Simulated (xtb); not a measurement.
Here is a job for xtb.
```
$ xtb mol.xyz --gfn 2 --chrg 1 --uhf 1 --json

# file mol.xyz
17

C      1.32272087     0.39661170    -0.60874745
C      0.65583113     1.35910106     0.01395122
C     -0.43951356     0.70426990     0.81546597
C     -1.46376090     0.19257323    -0.22539064
C     -0.68939898    -0.92502547    -0.94843992
C      0.68183838    -0.91412254    -0.23158024
C      0.24857962    -0.60772382     1.20556367
H      2.12640607     0.49233259    -1.31606908
H      0.78895133     2.42261564    -0.06724000
H     -0.87275457     1.30119303     1.61455339
H     -1.77485822     0.98803604    -0.90137047
H     -2.34972375    -0.19703434     0.27552267
H     -0.58178691    -0.73386547    -2.01538361
H     -1.17515213    -1.89223615    -0.82121665
H      1.28069447    -1.80677471    -0.39619861
H      1.09152160    -0.45950682     1.87923150
H     -0.43107726    -1.34886421     1.62323525
```

Problem. What does this run give for the total energy, partial charges in atom order?

Solution. This is the norbornene radical cation at a fixed, unrelaxed geometry. Electronic smearing (xtb's default) spreads the hole over two nearly degenerate orbitals, at -16.65 and -16.60 eV with occupations 1.72 and 1.28, so the energy and charges belong to this mixture and not to a pure state with one singly occupied orbital.
| Quantity | Value |
|---|---|
| total energy | -19.5667 Eh |
| partial charges in atom order | C1 0.03, C2 0.03, C3 -0.01, C4 -0.06, C5 -0.06, C6 -0.01, C7 -0.06, H8 0.12, H9 0.12, H10 0.11, H11 0.11, H12 0.13, H13 0.11, H14 0.13, H15 0.11, H16 0.10, H17 0.11 |
